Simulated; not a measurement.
Start from `O=CBO[SiH3]` and change one atom or group to get `O=CBCl`.

PBE0-D4/def2-TZVP geometries, multiplicity 1. Each molecule was computed in one conformer, which needn't be the lowest.

```tsv
property	`O=CBO[SiH3]`
HOMO energy (PBE0/def2-TZVPP) / eV	-7.37
HOMO–LUMO gap (ωB97M-V/def2-TZVPP) / eV	9.29
size of the dipole moment (PBE/def2-TZVPP) / D	0.94
size of the dipole moment (ωB97M-V/def2-TZVPP) / D	1.22
LUMO energy (PBE/def2-TZVPP) / eV	-3.71
HOMO energy (PBE/def2-TZVPP) / eV	-5.87
```

Give the same properties after the change, and the shifts. (Estimate.)

Computed: 
```tsv
property	`O=CBCl`	shift
HOMO energy (PBE0/def2-TZVPP) / eV	-7.46	-0.09
HOMO–LUMO gap (ωB97M-V/def2-TZVPP) / eV	9.45	0.16
size of the dipole moment (PBE/def2-TZVPP) / D	1.90	0.96
size of the dipole moment (ωB97M-V/def2-TZVPP) / D	2.09	0.87
LUMO energy (PBE/def2-TZVPP) / eV	-3.54	0.17
HOMO energy (PBE/def2-TZVPP) / eV	-5.92	-0.05
```

With PBE0 the HOMO falls by 0.09 eV and the LUMO rises by 0.13 eV, so the gap widens by about 0.22 eV. PBE moves the HOMO by -0.05 eV and ωB97M-V by -0.10 eV. The zero-point energy changes by -80.1 kJ/mol with -12 modes. Dipoles are sizes alone; their direction can turn.

Wall times of runs on species here (6 to 10 atoms): PBE0-D4/def2-TZVPP single point (2 runs), 1.5 to 2.2 s each; PBE0-D4/def2-TZVP vibrational analysis (2 runs), 43 s to 1.9 min each. They ran on 2 to 4 threads of Intel Xeon Platinum 8375C (where recorded). Some hosts were shared, and the program was a development build.
